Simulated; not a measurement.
Values are calculated unless marked as measured or tabulated.
All-electron atom: Pa II in [Rn] 5f2 7s2. Code: a radial shooting solver on a logarithmic mesh with Libxc functionals. Model: scalar-relativistic Kohn-Sham, PBE, spin-unpolarised, spherical densities, point nucleus. Some entries of the table are withheld. Estimate them.

| orbital | occ. | eigenvalue (hartree) | <1/r> (bohr^-1) | <r> (bohr) |
|---|---|---|---|---|
| 1s | 2 | -4154.953 | 120.7 | 0.01386 |
| 2s | 2 | -773.8226 | 28.41 | 0.05821 |
| 2p | 6 | -644.8758 | 23.82 | 0.05413 |
| 3s | 2 | -194.8137 | 10.48 | 0.1502 |
| 3p | 6 | -158.9362 | 9.181 | 0.1543 |
| 3d | 10 | -127.3942 | 8.530 | 0.1403 |
| 4s | 2 | -49.46643 | 4.565 | 0.3258 |
| 4p | 6 | -37.74816 | 4.023 | 0.3506 |
| 4d | 10 | -25.80845 | 3.633 | 0.3642 |
| 4f | 14 | -13.08757 | 3.287 | 0.3622 |
| 5s | 2 | -11.09453 | 2.046 | 0.6819 |
| 5p | 6 | -7.50308 | 1.765 | 0.7681 |
| 5d | 10 | -3.68877 | 1.457 | 0.9068 |
| 6s | 2 | -1.94675 | 0.8726 | 1.506 |
| 6p | 6 | -1.08641 | (1) | 1.849 |
| 7s | 2 | -0.35795 | 0.3337 | 3.757 |
| 5f | 2 | -0.34958 | 0.8686 | 1.551 |
| 6d | 0 | -0.31730 | 0.4337 | 2.935 |
| 7p | 0 | -0.20936 | 0.2514 | (2) |

Answer. 
(1) 6p <1/r> (bohr^-1): 0.6970
(2) 7p <r> (bohr): 4.939

Time and hardware: the calculation behind this took 0.28 s (wall time) on one thread (processor not recorded).
